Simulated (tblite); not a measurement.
Species: C3HF3N2O.
Bonds: F1–C2, C2–F3, C2–F4, C2–C5, C5–N6 (aromatic), N6–N7 (aromatic), N7–C8 (aromatic), C8–O9 (aromatic), C5–O9 (aromatic). Hydrogens: H10 on C8.

Computed with GFN2-xTB (tblite), gas phase: L-BFGS steps from a force-field or distance-geometry start until the largest atomic force falls under 0.01 eV/Å.

Geometry at step 2:
```
atom  x, y, z in Å
F1     -2.1212   -0.2174    1.2611
C2     -1.5768    0.1585    0.0944
F3     -1.8165    1.4710   -0.0382
F4     -2.2303   -0.4659   -0.8774
C5     -0.0866   -0.1234    0.0876
N6      0.6197   -0.8620   -0.7083
N7      1.8918   -0.7712   -0.3005
C8      1.9100    0.0166    0.7257
O9      0.6828    0.4645    1.0253
H10     2.7359    0.3340    1.3366
```

Problem. Give the atomic forces at this geometry.

Solution. 
| atom | Fx (eV/Å) | Fy (eV/Å) | Fz (eV/Å) |
| --- | --- | --- | --- |
| F1 | 0.047 | 0.012 | -0.103 |
| C2 | 0.323 | -0.059 | 0.029 |
| F3 | 0.068 | -0.100 | 0.010 |
| F4 | 0.139 | -0.007 | 0.061 |
| C5 | -0.095 | 0.066 | -0.016 |
| N6 | -0.088 | 0.071 | 0.050 |
| N7 | -0.019 | 0.077 | 0.124 |
| C8 | -0.222 | -0.026 | -0.057 |
| O9 | -0.103 | 0.096 | 0.106 |
| H10 | -0.050 | -0.131 | -0.204 |

The largest, 0.33 eV/Å, acts on C2; the rms over all components is 0.109 eV/Å. The forces sum to zero within rounding, as they must for an isolated molecule in no field.

Problem. Give the force on C2 in Eh/bohr and in nN.

Solution. 0.330 eV/Å ÷ 51.422 = 0.00641 Eh/bohr, and 0.330 eV/Å × 1.602 = 0.53 nN.

Problem. How far is this geometry from the end of the optimisation?

Solution. 0.018 eV above it, and 0.035 Å rms away after alignment. The bonds farthest from their final lengths, with half the difference of the two atoms' forces along the bond (positive lengthens):

| bond | now (Å) | final (Å) | force along bond (eV/Å) |
| --- | --- | --- | --- |
| C2–C5 | 1.517 | 1.497 | -0.22 |
| C8–H10 | 1.075 | 1.070 | +0.01 |
| N7–C8 | 1.294 | 1.290 | -0.10 |
| C5–N6 | 1.295 | 1.292 | -0.02 |
| F1–C2 | 1.341 | 1.339 | -0.01 |
| C5–O9 | 1.348 | 1.346 | +0.05 |

The angle farthest from its final value is N7–C8–H10, 129.9° against 127.4°.

The cost below is that of the whole relaxation. On an Arm Neoverse V1 with one thread, shared host with 32 logical CPUs at a one-minute load of 9.9, this took under 0.1 s wall.
